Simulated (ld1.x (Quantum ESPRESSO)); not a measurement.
**curium (Cm): TM pseudisation with PBE, non-relativistic reference atom.**

```json
{
 "Element": "curium (Cm)",
 "Generator": "ld1.x (Quantum ESPRESSO) 7.5",
 "Type": "norm-conserving Troullier–Martins (Kleinman–Bylander form)",
 "Functional": "PBE",
 "Relativity": "non-relativistic",
 "Frozen core": "[Rn]",
 "Valence charge": "10",
 "Reference configuration": "5f7 6d1 7s2 7p0",
 "Partial waves": "7s (bound): rc 3.30 bohr; 7p (bound, empty): rc 4.20 bohr; 6d (bound): rc 3.20 bohr; 5f (bound): rc 1.35 bohr",
 "Local potential": "all-electron potential smoothed inside 1.85 bohr (lloc = -2)",
 "Core correction": "Bessel-smoothed model core inside 0.80 bohr"
}
```

All-electron outer shells of the reference configuration (PBE, non-relativistic, ld1.x):

```
shell  level (eV)  outermost node (bohr)  outermost maximum (bohr)
   6s      -39.55                   0.83                      1.43
   6p      -24.28                   0.86                      1.57
   5f      -14.85                   0.39                      0.87
   6d       -3.66                   0.98                      2.11
   7s       -3.56                   1.89                      3.90
   7p       -1.43                   2.17                      4.88
```

(1) Estimate the cutoffs (Ry, on a coarse ladder) from which the occupation-weighted sum of valence levels, in a spherical-Bessel basis at the reference potential, stays within 10 and 1 mRy of its value at 400 Ry.

(2) Does the potential have ghost states?

(3) Which valence shell sets the plane-wave cutoff?

Answers

(1) 140 Ry and 160 Ry.

(2) Ghost states, extra bound levels that the all-electron valence spectrum of the same l lacks: s at -53.0 eV, p at -24.1 eV. A true bound ghost makes a file unfit for plane-wave use. The logarithmic derivative shows an extra or strongly shifted pseudo pole above the reference energy (s near 1.49 Ry).

(3) 5f: its level needs 160 Ry to come within 1 mRy, against 15 Ry for 6d.

Its largest configuration-test error is -685 meV (5f6 6d2 7s2 7p0). 1 of 7 tests not solved or not reliable. Not counted: 5f7 6d1 7s0 7p1 (solver errors, printed error -1.6 eV).

The calculation behind this needed 5.4 s of wall time on one thread (processor not recorded).
